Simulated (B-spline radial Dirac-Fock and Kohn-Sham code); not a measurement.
**At⁷⁺: L3-M23M23 lines in intermediate coupling**

System: At⁷⁺, configuration 1s2 2s2 2p6 3s2 3p6 3d10 4s2 4p6 4d10 4f14 5s2 5p6 5d10, inside a Watson sphere of charge -7 and radius 3 Å (a model of the Madelung potential; inside it an electron's potential energy is raised by 33.6 eV).

The run's input, task.json:

```json
{"items": [{
  "Z": 85,
  "q": 7,
  "cfg": [[1, 0, 2], [2, 0, 2], [2, 1, 6], [3, 0, 2], [3, 1, 6], [3, 2, 10], [4, 0, 2], [4, 1, 6], [4, 2, 10], [4, 3, 14], [5, 0, 2], [5, 1, 6], [5, 2, 10]],
  "A": 210,
  "rrms": 5.5391,
  "watson": [-7, 3.0],
  "do": ["binding", "quiet", "double"]
}]}
```

Launch: `python xray_run.py task.json out`

These are calculated numbers from a radial atomic solver; the model is Dirac-Fock (average of configuration) total-energy differences with a finite nucleus, the Breit interaction including its frequency dependence, and self-energy and vacuum-polarisation corrections. The two-hole levels come from diagonalising the Coulomb interaction among the jj configurations; intensities are independent-particle Coulomb rates. Kinetic energies are from the vacuum level. The model has no electron correlation.

| kinetic energy (eV) | J | leading jj holes (weight) | leading LS term (weight) |
| --- | --- | --- | --- |
| 6044.9 | 0 | M2M2 (1.00) | ³P0 (0.65) |
| 6639.4 | 2 | M2M3 (1.00) | ¹D2 (0.68) |
| 6650.8 | 1 | M2M3 (1.00) | ³P1 (1.00) |
| 7212.3 | 0 | M3M3 (1.00) | ¹S0 (0.65) |
| 7234.7 | 2 | M3M3 (1.00) | ³P2 (0.68) |

The intensity is shared as follows: 7234.7 eV 41.1 %, 6639.4 eV 32.0 %, 6650.8 eV 14.1 %, 7212.3 eV 12.7 %, 6044.9 eV 0.0 %.

The strongest line, by its leading LS label ³P2, lies at 7234.7 eV. The mean weight of the leading component is 1.00 in jj and 0.73 in LS coupling, so jj labels describe these levels better.
